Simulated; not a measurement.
Values are calculated unless marked as measured or tabulated.
Removal energies from the flerovium ion Fl12+, [Rn] 5f14 6d2, by Delta-SCF beside the eigenvalue of the level emptied. Code: a radial shooting solver on a logarithmic mesh with Libxc functionals. Model: scalar-relativistic Kohn-Sham, r2SCAN, spin-polarised, spherical densities, finite nucleus; meta-GGA in the generalised Kohn-Sham scheme; Fermi nuclear charge, rms radius of each element as measured or else 0.836 A^(1/3) + 0.57 fm. Open shells are filled with parallel spins first.

6d: final configuration [Rn] 5f14 6d1; Delta-SCF (eV) 193.88; -eigenvalue (eV) 185.48
6p: final configuration [Hg] 5f14 6p5 6d2; Delta-SCF (eV) 265.85; -eigenvalue (eV) 256.25
5f: final configuration [Rn] 5f13 6d2; Delta-SCF (eV) 301.30; -eigenvalue (eV) 287.03
6s: final configuration [Xe] 4f14 5d10 5f14 6s1 6p6 6d2; Delta-SCF (eV) 359.44; -eigenvalue (eV) 348.32

Time and hardware: 5 timed runs behind this needed 0.41 s of wall time each, on one thread (processor not recorded).
